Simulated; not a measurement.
Charge is removed step by step from the 4f7/2 level of Sg, starting from [Xe] 4f(5/2: 6, 7/2: 8) 5d10 5f14 6s2 6p6 6d4 7s2. Method: Dirac Kohn-Sham, BLYP, spin-unpolarised, spherical densities, finite nucleus; open shells fill j = l - 1/2 first; Fermi nuclear charge, rms radius 5.97 fm (estimated from 0.836 A^(1/3) + 0.57 fm); computed with a radial shooting solver on a logarithmic mesh with Libxc functionals.

removed (e)  E - E(0) (eV)  eigenvalue (eV)  E minus straight line (eV)
0                    0.000          -740.02                       0.000
0.1                 74.203          -744.05                      -1.865
0.2                 148.81          -748.12                      -3.325
0.3                 223.83          -752.23                      -4.376
0.4                 299.26          -756.37                      -5.015
0.5                 375.10          -760.55                      -5.238
0.6                 451.37          -764.76                      -5.042
0.7                 528.06          -769.00                      -4.423
0.8                 605.17          -773.27                      -3.378
0.9                 682.71          -777.57                      -1.905
1                   760.68          -781.90                       0.000

Removing the whole electron costs 760.68 eV by Delta-SCF, against 740.02 eV from minus the eigenvalue at the starting occupation. Slater's transition state (half an electron removed) gives 760.55 eV. Integrating minus the eigenvalue over the occupation (Janak's theorem) gives 760.68 eV. The mean slope of the eigenvalue, de/dn, is 41.9 eV per electron.

Run times: 11 timed runs behind this took 0.17 to 0.24 s of wall time each (median 0.19 s), on one thread (processor not recorded).
